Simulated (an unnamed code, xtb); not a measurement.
PBE-D3(BJ) against B3LYP (VWN5)-D3(BJ) for trichloroethylene (SMILES ClC=C(Cl)Cl), multiplicity 1. Each level is taken at its own relaxed geometries (xtb for GFN2-xTB; the unnamed code for the rest; where no basis is named, def2-TZVP; DFT functionals carry a dispersion term only where D3 is named).

The structure compared is the lowest at B3LYP (VWN5)-D3(BJ) among those that both levels reach and that pass the checks made (modes over 15 cm⁻¹, clear bonding, no singlet with degenerate open orbitals and, where defined, T1 under 0.022 for singlets or 0.03 for open shells and <S²> within 0.1 of the pure value). Its geometry at B3LYP (VWN5)-D3(BJ):

```xyz
6

Cl     1.8510     0.5406    -0.9671
C      0.6976    -0.1545     0.0989
C     -0.6127     0.0551     0.0174
Cl    -1.3619     1.0515    -1.1628
Cl    -1.6829    -0.6996     1.1484
H      1.1088    -0.7931     0.8652
```
Charge 0, spin multiplicity 1.

```tsv
quantity	GFN2-xTB	PBE-D3(BJ)	B3LYP (VWN5)-D3(BJ)	PBE-D3(BJ) − B3LYP (VWN5)-D3(BJ)
mean Cl–C bond (Å)	1.712	1.719	1.722	-0.003
mean C–C bond (Å)	1.331	1.342	1.329	+0.013
mean C–H bond (Å)	1.078	1.088	1.079	+0.009
highest mode (cm⁻¹)	3087	3154	3226	-73
harmonic zero-point energy (kcal/mol)	14.50	15.06	15.49	-0.44
```

The ab initio and DFT runs are restricted. Only some starts were tried; other isomers or loose complexes may lie lower. Modes are matched by rank, not by symmetry. 

B3LYP (VWN5)-D3(BJ) is itself an approximate functional, so these are differences between two approximations. Differences are taken before rounding.
Bonds are judged by distance (1.2 times the sum of covalent radii, 1.32 for bridging hydrogen, 1.5 where pieces are held stiffly; atoms across a flat four-ring of two O, N, S or halogen bridges, and doubly bridged s-block atoms, are not joined).
